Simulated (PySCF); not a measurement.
B(H)3(SMe2) cation (C2H9BS), SMILES B.CSC (of its parts, which are bonded in the computed structure), charge +1, multiplicity 2.

The structure is a stationary point at PBE-D3(BJ)/def2-SVP. The multiplicity is an assumed one; no other spin state was optimised. The isomer is the one that the SMILES or the coordinates give; other isomers of the formula were not compared.

Level of theory: PBE-D3(BJ)/def2-SVP run with PySCF.

Frequencies are harmonic and unscaled.

```tsv
mode	ν (cm⁻¹)	IR (km/mol)	moving atoms (share of kinetic energy)
1	108	48.2	H 54 %, S 26 %, C 12 %
2	158	10.3	H 83 %, B 8 %
3	164	4.6	H 93 %
4	187	5.2	H 87 %
5	227	2.5	H 43 %, C 27 %, B 19 %, S 11 %
6	245	0.2	C 46 %, H 35 %, S 13 %
7	418	105.4	H 90 %
8	585	41.2	H 55 %, B 21 %, C 18 %
9	592	5.4	H 48 %, B 33 %, C 18 %
10	665	29.5	H 55 %, C 24 %, B 11 %, S 11 %
11	685	12.6	H 32 %, C 26 %, S 23 %, B 19 %
12	723	1.8	C 38 %, S 34 %, H 23 %
13	786	22.3	H 74 %, B 21 %
14	888	3.4	H 84 %, C 14 %
15	942	3.4	H 81 %, C 16 %
16	972	2.7	H 79 %, C 14 %
17	1015	32.5	H 74 %, C 20 %
18	1041	26.1	H 88 %
19	1272	0.9	H 87 %, C 13 %
20	1297	2.3	H 87 %, C 13 %
21	1371	0.7	H 96 %
22	1378	22.5	H 96 %
23	1383	33.6	H 96 %
24	1390	25.2	H 96 %
25	2022	38.6	H 96 %
26	2208	9.1	H 91 %, B 9 %
27	2660	3.6	H 90 %, B 10 %
28	2996	3.1	H 98 %
29	2997	9.3	H 98 %
30	3124	11.7	H 90 %, C 10 %
31	3128	13.6	H 90 %, C 10 %
32	3130	13.1	H 90 %, C 10 %
33	3131	0.6	H 90 %, C 10 %
```
